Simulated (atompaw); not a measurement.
Scattering properties, PAW (atompaw) potential for barium (Ba)

atompaw 4.2.0.5 input, output lines left out:

```
Ba 56
GGA-PBE scalarrelativistic loggrid 2001 logderivrange -3 5 201
6 6 5 0 0 0
6 0 1.5
6 1 0
5 2 0.5
0 0 0
c
c
c
c
c
v
c
c
c
v
v
c
c
v
2
3.00 2.70 2.95 2.00
y
0.4
n
n
y
4.2
n
modrrkj vanderbiltortho gaussian
3 -0.5 ultrasoft
3.00
3.00
2.70
3.00
3.00
3.00
```

The phase is arctan(r·u′/u) with u = r·R(r), unwrapped; energies in Ry, scanned from -3 to 5 Ry. A pole is an energy at which the radial function vanishes at the test radius. The pseudo phase is shifted by a multiple of π to meet the all-electron one at the reference energy, and phase errors are pseudo minus all-electron; the curves can meet again beyond the range given. Levels narrower than the energy grid can be missing from the lists of poles.

Problem. For each channel, where are the poles, and over which energies does the pseudopotential scatter like the atom?

Solution.

```
channel  radius (bohr)  reference energy (Ry)  poles, all-electron  poles, pseudo  unbroken range about the reference energy with phases within 0.05 rad  phase error 1 Ry above the reference energy (rad)
      s           3.01                  -0.22          -2.29, 3.30    -1.85, 3.35                                                            -1.5 to 0.3                                             -0.102
      p           3.01                  -0.08          -1.01, 4.52    -1.01, 3.68                                                              below 1.3                                             -0.007
      d           3.01                  -0.12                 0.95           0.99                                                              below 2.9                                             +0.010
```

Note: ghost states, extra bound levels that the all-electron valence spectrum of the same l lacks: d at -127.8 eV, s at -29.1 eV. A true bound ghost makes a file unfit for plane-wave use.

Phases in the p channel:

| E (Ry) | all-electron | pseudo |
| --- | --- | --- |
| -3.00 | 1.331 | 1.331 |
| -2.76 | 1.311 | 1.310 |
| -2.52 | 1.282 | 1.282 |
| -2.28 | 1.239 | 1.239 |
| -2.04 | 1.163 | 1.163 |
| -1.80 | 0.981 | 0.980 |
| -1.56 | 0.140 | 0.139 |
| -1.32 | -1.245 | -1.245 |
| -1.08 | -1.532 | -1.532 |
| -0.84 | -1.638 | -1.638 |
| -0.60 | -1.701 | -1.701 |
| -0.36 | -1.749 | -1.749 |
| -0.12 | -1.794 | -1.794 |
| 0.12 | -1.842 | -1.843 |
| 0.36 | -1.901 | -1.901 |
| 0.60 | -1.979 | -1.980 |
| 0.84 | -2.095 | -2.099 |
| 1.08 | -2.287 | -2.304 |
| 1.32 | -2.643 | -2.695 |
| 1.56 | -3.240 | -3.349 |
| 1.80 | -3.817 | -3.921 |
| 2.04 | -4.149 | -4.228 |
| 2.28 | -4.329 | -4.392 |
| 2.52 | -4.436 | -4.492 |
| 2.76 | -4.507 | -4.559 |
| 3.00 | -4.558 | -4.610 |
| 3.24 | -4.596 | -4.651 |
| 3.48 | -4.626 | -4.685 |
| 3.72 | -4.651 | -4.718 |
| 3.96 | -4.672 | -4.750 |
| 4.20 | -4.690 | -4.786 |
| 4.44 | -4.707 | -4.830 |
| 4.68 | -4.723 | -4.890 |
| 4.92 | -4.738 | -4.989 |

The atompaw run behind this took 6.1 s of wall time on one thread (processor not recorded).
